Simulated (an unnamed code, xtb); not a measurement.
## C3H5BN2O: which of two isomers lies lower

We compare I, `Bc1nccn1O`, a singlet, with II, `Bc1cn(O)cn1`, a singlet. Both are isolated molecules in the gas phase, relaxed with PBE0-D3(BJ)/def2-SVP; the shapes shown needn't be the lowest conformers.

I (Å):

```json
{"atom": "C", "x (Å)": "-1.8616", "y (Å)": "0.3099", "z (Å)": "1.2315"}
{"atom": "C", "x (Å)": "-0.9238", "y (Å)": "-0.7100", "z (Å)": "-0.4234"}
{"atom": "C", "x (Å)": "-0.0618", "y (Å)": "0.3444", "z (Å)": "-0.0889"}
{"atom": "B", "x (Å)": "-2.7767", "y (Å)": "0.7631", "z (Å)": "2.3414"}
{"atom": "N", "x (Å)": "-1.9940", "y (Å)": "-0.7196", "z (Å)": "0.3720"}
{"atom": "N", "x (Å)": "-0.6703", "y (Å)": "0.9518", "z (Å)": "0.9342"}
{"atom": "O", "x (Å)": "-0.1678", "y (Å)": "2.0320", "z (Å)": "1.5628"}
{"atom": "H", "x (Å)": "-3.8047", "y (Å)": "0.1889", "z (Å)": "2.5790"}
{"atom": "H", "x (Å)": "-2.4683", "y (Å)": "1.7323", "z (Å)": "3.0123"}
{"atom": "H", "x (Å)": "-0.7765", "y (Å)": "-1.4430", "z (Å)": "-1.2170"}
{"atom": "H", "x (Å)": "0.8906", "y (Å)": "0.6878", "z (Å)": "-0.4848"}
{"atom": "H", "x (Å)": "-0.8304", "y (Å)": "2.2319", "z (Å)": "2.2470"}
```

II (Å):

```json
{"atom": "C", "x (Å)": "-1.9716", "y (Å)": "0.8609", "z (Å)": "1.5243"}
{"atom": "C", "x (Å)": "-1.6294", "y (Å)": "-0.0159", "z (Å)": "0.4963"}
{"atom": "C", "x (Å)": "0.1845", "y (Å)": "0.8677", "z (Å)": "1.4035"}
{"atom": "B", "x (Å)": "-3.3821", "y (Å)": "1.1934", "z (Å)": "1.9957"}
{"atom": "N", "x (Å)": "-0.2792", "y (Å)": "0.0139", "z (Å)": "0.4315"}
{"atom": "N", "x (Å)": "-0.8023", "y (Å)": "1.3912", "z (Å)": "2.0636"}
{"atom": "O", "x (Å)": "0.4961", "y (Å)": "-0.7424", "z (Å)": "-0.3814"}
{"atom": "H", "x (Å)": "-4.3256", "y (Å)": "0.6664", "z (Å)": "1.4490"}
{"atom": "H", "x (Å)": "-3.5621", "y (Å)": "1.9715", "z (Å)": "2.9001"}
{"atom": "H", "x (Å)": "-2.2256", "y (Å)": "-0.6396", "z (Å)": "-0.1658"}
{"atom": "H", "x (Å)": "0.6395", "y (Å)": "-0.2147", "z (Å)": "-1.1809"}
{"atom": "H", "x (Å)": "1.2531", "y (Å)": "1.0318", "z (Å)": "1.5476"}
```

Quicker runs give these differences E(II) − E(I): GFN2-xTB +0.069 eV; HF/STO-3G +0.044 eV (at GFN2-xTB geometries); r2SCAN-D4/def2-SVP +0.071 eV (at GFN2-xTB geometries).

**Question.** Estimate E(II) − E(I) at the level CCSD(T)/def2-SVP + ΔMP2/def2-TZVPP.

**Answer.** Not settled: CCSD(T)/def2-SVP + ΔMP2/def2-TZVPP gives E(II) − E(I) = +0.061 eV, but this leans on the basis-set step: CCSD(T) alone gives +0.016 eV.

How the difference moves with the method:

| level | geometry | E(II) − E(I) (eV) | departure from the last row (eV) | job, with rough time for the two |
| --- | --- | --- | --- | --- |
| GFN2-xTB | GFN2-xTB | +0.069 | +0.008 | optimisation |
| HF/STO-3G | GFN2-xTB | +0.044 | −0.016 | single point, 1.1 s |
| r2SCAN-D4/def2-SVP | GFN2-xTB | +0.071 | +0.010 | single point, 8.1 s |
| PBE0-D3(BJ)/def2-SVP | PBE0-D3(BJ)/def2-SVP | +0.126 | +0.066 | optimisation, 6.9 min |
| HF/def2-SVP | PBE0-D3(BJ)/def2-SVP | −0.191 | −0.252 | part of the CCSD(T) run |
| MP2/def2-SVP | PBE0-D3(BJ)/def2-SVP | +0.074 | +0.014 | part of the CCSD(T) run |
| CCSD(T)/def2-SVP | PBE0-D3(BJ)/def2-SVP | +0.016 | −0.045 | single point |
| CCSD(T)/def2-SVP + ΔMP2/def2-TZVPP | PBE0-D3(BJ)/def2-SVP | +0.061 |  | single point, 1.9 min |

As drawn, both hold the same kinds of bond in the same numbers.

HF/def2-SVP puts the two in the other order. CCSD(T)/def2-SVP finds them nearly level. The largest departure from CCSD(T)/def2-SVP + ΔMP2/def2-TZVPP is that of HF/def2-SVP, 0.252 eV. The last row adds to CCSD(T) the change of the MP2 difference between the two basis sets, here +0.045 eV.

With thermal terms from frequencies at re-optimised GFN2-xTB minima (ideal gas, soft modes damped towards free rotors, one conformer each, 298.15 K, 1 atm): on the last row, ΔE + ΔZPE = +0.033, ΔH = +0.051, ΔG = +0.001 eV.

The correlated steps freeze 7 core orbitals. Run with the unnamed code, xtb 6.7.1; the last row on 2 threads of Intel(R) Xeon(R) Processor @ 2.50GHz (Skylake/Cascade Lake) on a shared host.
